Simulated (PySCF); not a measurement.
PySCF input (CCSD(T)/cc-pVDZ):

```python
from pyscf import gto, scf, mp, cc as ccmod

mol = gto.M(
    atom='''
    Si   -1.11042029   -0.08949484    0.26156597
    P     1.07640026    0.11080290   -0.26180823
    H    -1.90868884    0.17960327   -0.96650155
    H    -1.44256787    0.94929489    1.27566173
    H     1.17425847   -1.10142406   -0.99033351
    H     1.57687840   -0.43658982    0.94637320
    ''',
    basis='cc-pvdz',
    charge=0,
    spin=1,
    verbose=4,
)

mf = scf.UHF(mol)
mf.conv_tol = 1e-10
mf.max_cycle = 100
mf.kernel()
mo, _, stable, _ = mf.stability(return_status=True)
if not stable:
    mf.kernel(mf.make_rdm1(mo, mf.mo_occ))
mp2 = mp.MP2(mf, frozen=10).run()
cc = ccmod.CCSD(mf, frozen=10)
cc.max_cycle = 100
cc.kernel()
et = cc.ccsd_t()
print(f'E(CCSD(T)) = {cc.e_tot + et:.9f}')
```

Output:

```
PySCF version 2.14.0

[INPUT] verbose = 4
[INPUT] num. atoms = 6
[INPUT] num. electrons = 33
[INPUT] charge = 0
[INPUT] spin (= nelec alpha-beta = 2S) = 1
[INPUT] symmetry False subgroup None
[INPUT] Mole.unit = angstrom
[INPUT] Symbol           X                Y                Z      unit          X                Y                Z       unit  Magmom
[INPUT]  1 Si    -1.110420290000  -0.089494840000   0.261565970000 AA   -2.098390231260  -0.169120737162   0.494288046806 Bohr   0.0
[INPUT]  2 P      1.076400260000   0.110802900000  -0.261808230000 AA    2.034101691811   0.209387134808  -0.494745851857 Bohr   0.0
[INPUT]  3 H     -1.908688840000   0.179603270000  -0.966501550000 AA   -3.606899164614   0.339400991376  -1.826423228468 Bohr   0.0
[INPUT]  4 H     -1.442567870000   0.949294890000   1.275661730000 AA   -2.726058190397   1.793907353549   2.410651297289 Bohr   0.0
[INPUT]  5 H      1.174258470000  -1.101424060000  -0.990333510000 AA    2.219026907751  -2.081389820407  -1.871459105879 Bohr   0.0
[INPUT]  6 H      1.576878400000  -0.436589820000   0.946373200000 AA    2.979868307742  -0.825035188573   1.788386159628 Bohr   0.0

nuclear repulsion = 81.9025844327451
number of shells = 22
number of NR pGTOs = 110
number of NR cGTOs = 56
basis = cc-pvdz
ecp = {}

******** <class 'pyscf.scf.uhf.UHF'> ********
method = UHF
initial guess = minao
damping factor = 0
level_shift factor = 0
DIIS = <class 'pyscf.scf.diis.CDIIS'>
diis_start_cycle = 1
diis_space = 8
diis_damp = 0
SCF conv_tol = 1e-10
SCF conv_tol_grad = None
SCF max_cycles = 100
direct_scf = True
direct_scf_tol = 1e-13
number electrons alpha = 17  beta = 16
Set gradient conv threshold to 1e-05
init E= -631.696028169271
  alpha nocc = 17  HOMO = -0.11520944106992  LUMO = 0.101269747144069
  beta  nocc = 16  HOMO = -0.30405622584155  LUMO = -0.11520944106992

WARN: HOMO -0.11520944106992 >= LUMO -0.11520944106992

cycle= 1 E= -631.922549897925  delta_E= -0.227  |g|= 0.155  |ddm|= 1.32
  alpha nocc = 17  HOMO = -0.309835478824527  LUMO = 0.137474881972757
  beta  nocc = 16  HOMO = -0.371466341767399  LUMO = 0.001734117393978
  HOMO = -0.309835478825  LUMO = 0.00173411739398  gap/eV = 8.47824
cycle= 2 E= -631.95224602236  delta_E= -0.0297  |g|= 0.0516  |ddm|= 0.232
  alpha nocc = 17  HOMO = -0.30420327071728  LUMO = 0.155413587843759
  beta  nocc = 16  HOMO = -0.36063549397842  LUMO = 0.0352546201548494
  HOMO = -0.304203270717  LUMO = 0.0352546201548  gap/eV = 9.23712
cycle= 3 E= -631.956898988359  delta_E= -0.00465  |g|= 0.0201  |ddm|= 0.0904
  alpha nocc = 17  HOMO = -0.31387997748295  LUMO = 0.153470463920336
  beta  nocc = 16  HOMO = -0.366256745712767  LUMO = 0.036846218211001
  HOMO = -0.313879977483  LUMO = 0.036846218211  gap/eV = 9.54375
cycle= 4 E= -631.957786916162  delta_E= -0.000888  |g|= 0.00688  |ddm|= 0.0464
  alpha nocc = 17  HOMO = -0.315287545218109  LUMO = 0.15322770957652
  beta  nocc = 16  HOMO = -0.368709632431309  LUMO = 0.038838275580459
  HOMO = -0.315287545218  LUMO = 0.0388382755805  gap/eV = 9.63625
cycle= 5 E= -631.957939177257  delta_E= -0.000152  |g|= 0.00308  |ddm|= 0.0192
  alpha nocc = 17  HOMO = -0.315545315882802  LUMO = 0.153328715357945
  beta  nocc = 16  HOMO = -0.369190071592498  LUMO = 0.0391745610349279
  HOMO = -0.315545315883  LUMO = 0.0391745610349  gap/eV = 9.65242
cycle= 6 E= -631.957970728488  delta_E= -3.16e-05  |g|= 0.00155  |ddm|= 0.00887
  alpha nocc = 17  HOMO = -0.315391346565374  LUMO = 0.153330006030771
  beta  nocc = 16  HOMO = -0.369797394708081  LUMO = 0.0393751496063999
  HOMO = -0.315391346565  LUMO = 0.0393751496064  gap/eV = 9.65369
cycle= 7 E= -631.957980921498  delta_E= -1.02e-05  |g|= 0.000766  |ddm|= 0.0057
  alpha nocc = 17  HOMO = -0.315191396877483  LUMO = 0.153341642580731
  beta  nocc = 16  HOMO = -0.369838210931786  LUMO = 0.0393478734857533
  HOMO = -0.315191396877  LUMO = 0.0393478734858  gap/eV = 9.64750
cycle= 8 E= -631.957983750727  delta_E= -2.83e-06  |g|= 0.000345  |ddm|= 0.0037
  alpha nocc = 17  HOMO = -0.315170289609515  LUMO = 0.153325522560841
  beta  nocc = 16  HOMO = -0.369898893267881  LUMO = 0.0393370985675809
  HOMO = -0.31517028961  LUMO = 0.0393370985676  gap/eV = 9.64664
cycle= 9 E= -631.957984345124  delta_E= -5.94e-07  |g|= 0.000138  |ddm|= 0.00206
  alpha nocc = 17  HOMO = -0.315157418245588  LUMO = 0.153326433643264
  beta  nocc = 16  HOMO = -0.369876647396698  LUMO = 0.0393492861101286
  HOMO = -0.315157418246  LUMO = 0.0393492861101  gap/eV = 9.64662
cycle= 10 E= -631.957984432467  delta_E= -8.73e-08  |g|= 4.53e-05  |ddm|= 0.000887
  alpha nocc = 17  HOMO = -0.315160644627853  LUMO = 0.15332562496814
  beta  nocc = 16  HOMO = -0.369881804701404  LUMO = 0.0393499161542037
  HOMO = -0.315160644628  LUMO = 0.0393499161542  gap/eV = 9.64672
cycle= 11 E= -631.957984439741  delta_E= -7.27e-09  |g|= 1.86e-05  |ddm|= 0.000236
  alpha nocc = 17  HOMO = -0.3151613160172  LUMO = 0.153324185068479
  beta  nocc = 16  HOMO = -0.369884124195698  LUMO = 0.0393492727249383
  HOMO = -0.315161316017  LUMO = 0.0393492727249  gap/eV = 9.64672
cycle= 12 E= -631.957984440826  delta_E= -1.09e-09  |g|= 7.11e-06  |ddm|= 8.56e-05
  alpha nocc = 17  HOMO = -0.315160289681934  LUMO = 0.153324792223228
  beta  nocc = 16  HOMO = -0.369884208103422  LUMO = 0.0393502330927014
  HOMO = -0.315160289682  LUMO = 0.0393502330927  gap/eV = 9.64672
cycle= 13 E= -631.95798444097  delta_E= -1.44e-10  |g|= 2.75e-06  |ddm|= 2.85e-05
  alpha nocc = 17  HOMO = -0.315160515409209  LUMO = 0.153324366335377
  beta  nocc = 16  HOMO = -0.369884882293851  LUMO = 0.0393496395495845
  HOMO = -0.315160515409  LUMO = 0.0393496395496  gap/eV = 9.64671
cycle= 14 E= -631.95798444099  delta_E= -2e-11  |g|= 1.03e-06  |ddm|= 1.09e-05
  alpha nocc = 17  HOMO = -0.315160379550116  LUMO = 0.153324438577552
  beta  nocc = 16  HOMO = -0.36988488433249  LUMO = 0.0393498506230165
  HOMO = -0.31516037955  LUMO = 0.039349850623  gap/eV = 9.64671
Extra cycle  E= -631.95798444099  delta_E= -4.55e-13  |g|= 6.57e-07  |ddm|= 1.84e-06
converged SCF energy = -631.95798444099  <S^2> = 0.75793509  2S+1 = 2.0079194
uhf_internal: lowest eigs of H = [0.24099626 0.29444257 0.36379315]
<class 'pyscf.scf.uhf.UHF'> wavefunction is stable in the internal stability analysis

******** <class 'pyscf.mp.ump2.UMP2'> ********
nocc = (np.int64(7), np.int64(6)), nmo = (46, 46)
frozen orbitals 10
E(UMP2) = -632.169558141101  E_corr = -0.211573700111497
E(SCS-UMP2) = -632.177985494937  E_corr = -0.220001053946853
E_corr(same-spin) = -0.0391008302157031
E_corr(oppo-spin) = -0.172472869895794

******** <class 'pyscf.cc.uccsd.UCCSD'> ********
CC2 = 0
CCSD nocc = (np.int64(7), np.int64(6)), nmo = (46, 46)
frozen orbitals 10
max_cycle = 100
direct = 0
conv_tol = 1e-07
conv_tol_normt = 1e-06
diis_space = 6
diis_start_cycle = 0
diis_start_energy_diff = 1e+09
Init t2, MP2 energy = -0.211573700724896
Init E_corr(UCCSD) = -0.211573700725405
cycle = 1  E_corr(UCCSD) = -0.242943892046642  dE = -0.0313701913  norm(t1,t2) = 0.0734354
cycle = 2  E_corr(UCCSD) = -0.251079989777501  dE = -0.00813609773  norm(t1,t2) = 0.0266527
cycle = 3  E_corr(UCCSD) = -0.255200733610969  dE = -0.00412074383  norm(t1,t2) = 0.0134082
cycle = 4  E_corr(UCCSD) = -0.255235764556872  dE = -3.50309459e-05  norm(t1,t2) = 0.0040276
cycle = 5  E_corr(UCCSD) = -0.255124625112783  dE = 0.000111139444  norm(t1,t2) = 0.00239074
cycle = 6  E_corr(UCCSD) = -0.255159040835178  dE = -3.44157224e-05  norm(t1,t2) = 0.0009335
cycle = 7  E_corr(UCCSD) = -0.255166527141546  dE = -7.48630637e-06  norm(t1,t2) = 0.000323593
cycle = 8  E_corr(UCCSD) = -0.255165684116099  dE = 8.43025446e-07  norm(t1,t2) = 0.000134033
cycle = 9  E_corr(UCCSD) = -0.255166074522094  dE = -3.90405994e-07  norm(t1,t2) = 5.95322e-05
cycle = 10  E_corr(UCCSD) = -0.255165269573289  dE = 8.04948805e-07  norm(t1,t2) = 2.42902e-05
cycle = 11  E_corr(UCCSD) = -0.255164818334624  dE = 4.51238665e-07  norm(t1,t2) = 8.7263e-06
cycle = 12  E_corr(UCCSD) = -0.25516471717243  dE = 1.01162194e-07  norm(t1,t2) = 3.36325e-06
cycle = 13  E_corr(UCCSD) = -0.255164711582526  dE = 5.58990376e-09  norm(t1,t2) = 1.5143e-06
cycle = 14  E_corr(UCCSD) = -0.255164719501643  dE = -7.91911747e-09  norm(t1,t2) = 5.3945e-07
UCCSD converged
E(UCCSD) = -632.2131491604916  E_corr = -0.2551647195016434
UCCSD(T) correction = -0.00720409116430932
E(CCSD(T)) = -632.220353252
```

It need not be the lowest isomer of its formula.
